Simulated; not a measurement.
Cl+, 16 electrons, occupied as [Ne] 3s2 3p4. All-electron calculation, non-relativistic Kohn-Sham, BLYP, spin-unpolarised, spherical densities, point nucleus. Program: a radial shooting solver on a logarithmic mesh with Libxc functionals.

Local quantities along the radius. ELF = 1/(1 + alpha^2) is the electron localisation function; alpha = (tau - tau_W)/tau_unif compares the Pauli kinetic energy density with that of the uniform gas; -r V(r) is the screened charge that the Kohn-Sham potential presents (atomic units).

r (bohr)    ELF    alpha  -r V(r)
0.005388  1.000  0.01163    16.77
0.00685   1.000  0.01244    16.70
0.008778  1.000  0.01359    16.60
0.01116   1.000  0.01517    16.48
0.01419   1.000  0.01745    16.32
0.01803   1.000  0.02087    16.13
0.02293   0.999  0.02622    15.89
0.02914   0.999  0.03507    15.59
0.03705   0.997  0.05079    15.22
0.0471    0.993  0.08116    14.77
0.06036   0.978   0.1490    14.22
0.07673   0.915   0.3047    13.59
0.09754   0.685   0.6781    12.87
0.124     0.344    1.382    12.04
0.1576    0.235    1.805    11.11
0.2004    0.388    1.257    10.13
0.2547    0.681   0.6844    9.099
0.3238    0.833   0.4473    8.016
0.415     0.858   0.4071    6.915
0.5276    0.731   0.6066    5.919
0.6707    0.251    1.729    5.000
0.8526    0.101    2.977    4.147
1.084     0.475    1.052    3.495
1.378     0.835   0.4453    2.883
1.752     0.851   0.4192    2.330
2.227     0.739   0.5942    1.920
2.853     0.439    1.130    1.647
3.627     0.118    2.730    1.507
4.611     0.012    8.953    1.344
5.862     0.001    43.79    1.203

On this mesh the ELF has minima near r = 0.16, 0.85 bohr, which separate the shells, and maxima near 0.37 (0.86), 1.6 (0.86).

Cost: the run behind this needed 0.06 s of wall time on one thread (processor not recorded).
